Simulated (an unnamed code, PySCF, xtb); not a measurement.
Stretching the N5–H6 bond in BH6N (SMILES B.N) (multiplicity 1 held, fragments rigid). Energies count from the point at 1.016 Å.
Geometry at that point (charge 0, multiplicity 1):
```xyz
8

B      0.2411     0.7165     0.5414
H      1.0605     0.2665     1.3068
H      0.6902     1.5428    -0.2170
H     -0.7851     1.0601     1.0786
N     -0.1889    -0.5612    -0.4241
H     -0.5824    -1.3176     0.1283
H      0.6167    -0.9253    -0.9248
H     -0.8834    -0.2803    -1.1103
```

| level | energy at R = 3.251 Å (eV) | cost |
|---|---|---|
| GFN2-xTB | 4.814 | - |
| R-HF/3-21G | 9.414 | - |
| R-HF/6-31G* | 9.108 | - |
| U-HF/6-31G* | 4.043 | - |
| R-HF/cc-pVTZ | 9.000 | - |
| U-HF/cc-pVTZ | 4.097 | - |
| R-PBE/cc-pVTZ | 5.818 | ×1 |
| U-PBE/cc-pVTZ | 4.705 | - |
| R-r2SCAN/cc-pVTZ | 6.284 | ×2 |
| U-r2SCAN/cc-pVTZ | 4.790 | - |
| U-B3LYP/6-31G* | 4.830 | - |
| R-B3LYP/cc-pVTZ | 6.501 | ×0.8 |
| U-B3LYP/cc-pVTZ | 4.909 | - |
| R-wB97X-V/cc-pVTZ | 7.725 | ×2 |
| U-wB97X-V/cc-pVTZ | 5.109 | - |
| R-MP2/6-31G* | 5.916 | - |
| R-MP2/cc-pVTZ | 6.180 | - |
| U-MP2/cc-pVTZ | 5.350 | - |
| R-SCS-MP2/cc-pVTZ | 5.862 | - |
| U-SCS-MP2/cc-pVTZ | 5.372 | - |
| R-CCSD/cc-pVTZ | 5.923 | - |
| U-CCSD/cc-pVTZ | 5.152 | - |
| R-CCSD(T)/cc-pVTZ | 4.866 | ×10 |
| U-CCSD(T)/cc-pVTZ | 5.164 | - |
| CASSCF(2,2)/cc-pVTZ | 4.721 | - |
| SC-NEVPT2 on CASSCF(2,2)/cc-pVTZ | 5.274 | - |
| FIC-NEVPT4(SD) on CASSCF(2,2)/cc-pVTZ | 5.230 | - |
| FIC-MRCISD on CASSCF(2,2)/cc-pVTZ | 5.190 | - |
| FIC-MRCISD+Q on CASSCF(2,2)/cc-pVTZ | 5.200 | - |

The rows run from 4.043 (U-HF/6-31G*) to 9.414 eV (R-HF/3-21G). In cc-pVTZ the value moves R-HF 9.000, R-MP2 6.180, R-CCSD 5.923, R-CCSD(T) 4.866, a shift of -4.134 from R-HF to R-CCSD(T). With the bond this far stretched, coupled cluster on a closed-shell reference breaks down: R-CCSD ends too high and the perturbative triples of R-CCSD(T) overshoot downwards (FIC-MRCISD+Q gives 5.200, U-CCSD(T) 5.164), so these two restricted values show a failure of the method, not the bond's true energy. The 4 U-functionals in cc-pVTZ without D3 or D4 span 0.404, from U-PBE to U-wB97X-V.

Restricted levels (R-, RO-) in cc, def2 and unpolarised 6-31G sets keep to the state of the molecule at rest. Unrestricted levels (U-) break spin symmetry where that is lower. Active spaces are followed from a long bond inwards. Curves can end on different states.

Correlated levels freeze the cores. Rows in 3-21G, 6-31G* carry no dispersion term and start afresh at each structure (6-31G* with six Cartesian d functions). MP2/6-31G* freezes PySCF's default core.

Doubts at one or more of the structures used: a restricted determinant that unrestricted orbitals would lower (R-HF/3-21G, R-HF/6-31G*, R-HF/cc-pVTZ, R-PBE/cc-pVTZ, R-r2SCAN/cc-pVTZ, R-B3LYP/cc-pVTZ, R-wB97X-V/cc-pVTZ, R-MP2/6-31G*, R-MP2/cc-pVTZ, R-SCS-MP2/cc-pVTZ, R-CCSD/cc-pVTZ, R-CCSD(T)/cc-pVTZ); a spin-contaminated determinant (U-HF/6-31G*, U-HF/cc-pVTZ, U-PBE/cc-pVTZ, U-r2SCAN/cc-pVTZ, U-B3LYP/6-31G*, U-B3LYP/cc-pVTZ, U-wB97X-V/cc-pVTZ, U-MP2/cc-pVTZ, U-SCS-MP2/cc-pVTZ, U-CCSD/cc-pVTZ, U-CCSD(T)/cc-pVTZ); other coupled-cluster roots lie near (R-CCSD/cc-pVTZ, R-CCSD(T)/cc-pVTZ).

Codes used: unnamed code (Gaussian orbitals); PySCF for 3-21G rows, 6-31G* rows; xtb for the GFN methods.  The GFN methods have no spin term and hold the electronic entropy of 300 K.

Costs are rough ratios of core time to R-PBE/cc-pVTZ (about 3 s over the structures, on one shared machine); a dash marks a level with no comparable run of its own.

The unnamed code is a program for electronic structure.
